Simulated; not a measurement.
Input file:

```yaml
crystal:
  periodic: [false, false, false]
  atoms:
    - { symbol: Ge, position_ang: [-0.296749, -0.330608, -0.422315] }
    - { symbol: H, position_ang: [-0.725629, -0.716926, 1.001042] }
    - { symbol: Cl, position_ang: [1.829307, -0.805521, -0.640981] }
    - { symbol: H, position_ang: [-0.49897, 1.156377, -0.731635] }
    - { symbol: H, position_ang: [-1.025582, -1.212956, -1.453474] }
    - { symbol: O, position_ang: [1.052932, 1.589719, 1.846195] }
    - { symbol: Si, position_ang: [2.716414, 1.819462, 1.894426] }
    - { symbol: H, position_ang: [3.446496, 0.586029, 2.303823] }
    - { symbol: H, position_ang: [3.124233, 2.240324, 0.533012] }
    - { symbol: H, position_ang: [3.055365, 2.89645, 2.874098] }
    - { symbol: H, position_ang: [0.618783, 1.417749, 2.690509] }
basis:
  gaussian: { orbitals: def2-SVP }
hamiltonian:
  xc: b3lyp
neb:
  order_check: false
  images: 7
  f_tol: 0.03
  max_iterations: 60
  initial_path: linear
  final_atoms:
    - { symbol: Ge, position_ang: [0.58781181, 0.02490799, -0.51215644] }
    - { symbol: H, position_ang: [-1.40787396, 1.17294728, 3.11221356] }
    - { symbol: Cl, position_ang: [2.22366223, -0.10571545, -1.94745591] }
    - { symbol: H, position_ang: [-0.53262959, 0.87779933, -1.12084087] }
    - { symbol: H, position_ang: [0.19264363, -1.405686, -0.11983148] }
    - { symbol: O, position_ang: [1.18891094, 0.86176856, 0.92824865] }
    - { symbol: Si, position_ang: [2.64086072, 1.39369962, 1.56611548] }
    - { symbol: H, position_ang: [3.60968462, 0.2674448, 1.70015162] }
    - { symbol: H, position_ang: [3.24361601, 2.45460172, 0.70986828] }
    - { symbol: H, position_ang: [2.3408153, 1.95248442, 2.91199413] }
    - { symbol: H, position_ang: [-0.79090172, 1.14584673, 2.66639298] }
```

Run as:

```bash
$ dft run input.yaml --threads 4 --pin off --max-ram 5120MiB --backend cpu --events-out ev --progress --plain --runs-dir out
```

Hardware: 4 threads of Arm Neoverse V1 (shared host).

Roughly how long does this run take, and how much memory?

7 min, with a peak of 0.31 GiB, for 29 band iterations.
